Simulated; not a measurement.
Rg I, 111 electrons, occupied as [Rn] 5f14 6d10 7s0.75 7d0.25 (fractional occupations, a model configuration).

Method: non-relativistic Kohn-Sham, PBEsol, spin-polarised, spherical densities, point nucleus; open shells are filled with parallel spins first (spin-orbit coupling, left out, can overturn this in heavy ions); relativity is left out, which matters for an element this heavy; computed with a radial shooting solver on a logarithmic mesh with Libxc functionals.

Energy parts (eV):
| part | energy |
|---|---|
| total | -1090497.61 |
| kinetic | 1090301.38 |
| electron-nucleus | -2585627.34 |
| Hartree | 420764.22 |
| exchange-correlation | -15935.88 |

Orbitals (lengths in bohr, moments of r in powers of bohr):
| orbital | occ. | eigenvalue (eV) | <r> |
|---|---|---|---|
| 1s up | 1 | -148317.3 | 0.01361 |
| 1s down | 1 | -148317.3 | 0.01361 |
| 2s down | 1 | -26727.00 | 0.05656 |
| 2s up | 1 | -26727.00 | 0.05656 |
| 2p up | 3 | -26019.84 | 0.04759 |
| 2p down | 3 | -26019.84 | 0.04759 |
| 3s up | 1 | -7174.022 | 0.1388 |
| 3s down | 1 | -7174.021 | 0.1388 |
| 3p up | 3 | -6813.019 | 0.1311 |
| 3p down | 3 | -6813.018 | 0.1311 |
| 3d up | 5 | -6137.360 | 0.1127 |
| 3d down | 5 | -6137.359 | 0.1127 |
| 4s up | 1 | -2007.591 | 0.2869 |
| 4s down | 1 | -2007.589 | 0.2869 |
| 4p up | 3 | -1829.950 | 0.2838 |
| 4p down | 3 | -1829.948 | 0.2838 |
| 4d up | 5 | -1495.719 | 0.2749 |
| 4d down | 5 | -1495.717 | 0.2749 |
| 4f up | 7 | -1024.582 | 0.2534 |
| 4f down | 7 | -1024.581 | 0.2534 |
| 5s up | 1 | -481.5701 | 0.5620 |
| 5s down | 1 | -481.5663 | 0.5620 |
| 5p up | 3 | -404.1601 | 0.5755 |
| 5p down | 3 | -404.1558 | 0.5755 |
| 5d up | 5 | -263.5266 | 0.6081 |
| 5d down | 5 | -263.5213 | 0.6081 |
| 5f up | 7 | -84.2800 | 0.6986 |
| 5f down | 7 | -84.2737 | 0.6986 |
| 6s down | 1 | -72.9007 | 1.191 |
| 6s up | 1 | -72.9001 | 1.191 |
| 6p up | 3 | -47.8753 | 1.301 |
| 6p down | 3 | -47.8649 | 1.300 |
| 6d up | 5 | -10.0220 | 1.779 |
| 6d down | 5 | -9.8770 | 1.762 |
| 7s up | 0.75 | -5.0513 | 3.522 |
| 7d up | 0.25 | -0.2965 | 21.45 |

The highest occupied level is 7d up at -0.296 eV. The density falls to 0.001 e/bohr^3 at r = 4.39 bohr. Spin moment in Bohr magnetons: 1. Summed over all electrons, <r^2> = 205.9 bohr^2, which gives a Langevin (diamagnetic) susceptibility term of -163 x 10^-6 cm^3/mol. The electron density at the nucleus is 9.928e+05 e/bohr^3. The spin density at the nucleus is 12.97 e/bohr^3 (1s 0.02, 2s 0.01, 3s 0.01, 4s 0.00, 5s -0.01, 6s -0.03, 7s 12.97). Virial ratio -V/T = 2.00018.

Empty levels of this run are not shown, since the potential may be unsettled where no density lies.

The run behind this took 3 s of wall time on one thread (processor not recorded).
